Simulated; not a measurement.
Frontier orbitals of `[CH3][Nb]([CH3])([CH3])=[NH]`.

Charge 0, multiplicity 1. Correlated methods include outer-core shells of Nb, which these sets cover unevenly. Nb: def2 effective core potential. The geometry is a stationary point of PBE0-D4/def2-TZVP. It is one conformer, not always the lowest. Basis def2-TZVPP.

```tsv
functional	HOMO (eV)	LUMO (eV)
r2SCAN0	-7.62	-1.07
```

(1) Give HOMO and LUMO (eV) with LDA (SPW92), PBE, revPBE, BLYP, r2SCAN, B97M-V, PBE0, B3LYP, r2SCANh, HSE06 (plane-wave form), BHLYP, CAM-B3LYP, LC-ωPBE, ωB97X-V, ωB97M-V. (Estimate.)

## Answers

(1) Computed: 
```csv
functional,HOMO,LUMO
LDA (SPW92),-6.31,-2.27
PBE,-6.16,-2.05
revPBE,-6.10,-1.95
BLYP,-6.03,-1.96
r2SCAN,-6.40,-1.87
B97M-V,-6.46,-1.90
PBE0,-7.45,-1.17
B3LYP,-7.22,-1.42
r2SCANh,-6.89,-1.55
HSE06 (plane-wave form),-7.05,-1.54
BHLYP,-8.63,-0.20
CAM-B3LYP,-8.86,-0.11
LC-ωPBE,-10.27,1.08
ωB97X-V,-9.90,0.95
ωB97M-V,-9.81,0.81
```

B3LYP here is the variant with VWN-RPA as its local correlation; programs differ in this. LC-ωPBE has ω = 0.4 bohr⁻¹. Positive LUMOs are unbound and depend on the basis.

Wall-clock times of runs on this molecule (15 atoms): LC-wPBE/def2-TZVPP single point, 3.6 s; wB97X-V/def2-TZVPP single point, 10 s; wB97M-V/def2-TZVPP single point, 15 s; PBE0-D4/def2-TZVP vibrational analysis, 7 min. They ran on 4 threads of AMD EPYC 7R43. The hosts were shared with other jobs. The program was a development build.
